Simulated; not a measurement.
Reactions of CH₄FNOZn, SMILES `[NH2][Zn][O]CF`.

Gas-phase electronic energies from the program, PBE0-D4/def2-TZVP geometries. CCSD(T)/CBS adds triple-zeta CCSD(T) − MP2 to the extrapolated MP2 energy (def2 sets, frozen cores). This one scheme is used for every species. For Br outer-core shells are correlated without core-valence functions, which leaves a few kJ/mol of doubt a bond. Scalar relativity is left out up to krypton. Each species was taken in one conformer, which may not be the lowest.

Question: Order these by ΔE at CCSD(T)/CBS, lowest first. (An estimate is asked.)
A. `[NH2][Zn][O]CF` + CH₃OH → `C[O][Zn][NH2]` + `OCF`
B. `[NH2][Zn][O]CF` + H₂ → `[NH2][ZnH]` + `OCF`
C. `[NH2][Zn][O]CF` + `C#CCCF` → `[NH2][Zn][CH2]F` + `C#CCOCF`
D. `[NH2][Zn][O]CF` + `FC(F)(F)O[SiH3]` → `[NH2][Zn][O][SiH3]` + `FCOC(F)(F)F`
E. `[NH2][Zn][O]CF` + H₂S → `[NH2][Zn][SH]` + `OCF`
F. `[NH2][Zn][O]CF` + `O[SiH2][SiH3]` → `FCO[SiH2][SiH3]` + `[NH2][Zn][OH]`
G. `[NH2][Zn][O]CF` + `C=CCBr` → `[NH2][Zn][Br]` + `C=CCOCF`

Answer: G (-0.74 eV), E (-0.45 eV), D (-0.01 eV), F (+0.17 eV), A (+0.26 eV), B (+0.37 eV), C (+1.49 eV).

Largest T1 diagnostic: 0.017, for `[NH2][Zn][OH]`.

Wall-clock times of runs on species here: PBE0-D4/def2-TZVP vibrational analysis (17 runs), 0.15 s to 2.3 min each. They ran on 2 to 4 threads of various AMD EPYC, Arm Neoverse and Intel Xeon processors (where recorded), plus one NVIDIA H100 GPU for one of the runs. Some shared hosts and GPUs; development build.
